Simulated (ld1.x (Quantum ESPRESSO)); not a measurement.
## radium (Ra): excitation energies, all-electron against TM semilocal

ld1.x (Quantum ESPRESSO) 7.5 input, shortened:

```
&input
   title='Ra', zed=88., rel=1, dft='BP', iswitch=3,
   config='[Rn] 6d0 7s1 7p0'
 /
 &inputp
   pseudotype=1, tm=.true., lloc=0,
   nlcc=.false.
 /
3
7P  2  1   0.00   0.00  4.20  4.20  0.0
6D  3  2   0.00   0.00  3.75  3.75  0.0
7S  1  0   1.00   0.00  3.25  3.25  0.0
 &test
   configts(1)='6d0 7s1 7p0'
 /
```

Energies are relative to the spin-unpolarised reference configuration 6d0 7s1 7p0; without spin polarisation the order of configurations can differ from experiment. Not all tests gave a result: 3 of 7 tests not solved or not reliable. Left out of the table: 6d0 7s2 7p0 (pseudo-atom not self-consistent, printed error +31 meV); 6d0 7s1 7p1 (pseudo-atom not self-consistent, printed error +9.7 meV); 6d1 7s1 7p0 (pseudo-atom not self-consistent, printed error +238 meV). The frozen-core shift is the all-electron ΔE with the core orbitals held at their reference shape minus the fully relaxed ΔE.

```json
{"valence configuration": "6d0 7s1.5 7p0", "charge": "+0.5", "ΔE all-electron (eV)": "-3.369", "error AE − PS (meV)": "+11", "frozen-core shift (meV)": "+6.2"}
{"valence configuration": "6d0.5 7s1.5 7p0", "charge": "0", "ΔE all-electron (eV)": "-4.619", "error AE − PS (meV)": "+102", "frozen-core shift (meV)": "n/a"}
{"valence configuration": "6d0 7s0 7p2", "charge": "0", "ΔE all-electron (eV)": "-0.680", "error AE − PS (meV)": "+112", "frozen-core shift (meV)": "+6.7"}
```

(1) What are ΔE and the potential's error for 6d0 7s0 7p1?

Levels in the configuration 6d0 7s1.5 7p0:

| level | all-electron (eV) | pseudo (eV) |
| --- | --- | --- |
| 7s | -5.595 | -5.630 |

Results:

(1) ΔE = 3.099 eV all-electron; the error (AE − PS) is +111 meV.

ld1.x printed “convergence not achieved” for 2 of the counted tests; their residual had stalled under 1e-8, short of the target of 1e-14.

Run time: the calculation behind this took 21 s of wall time on one thread (processor not recorded).
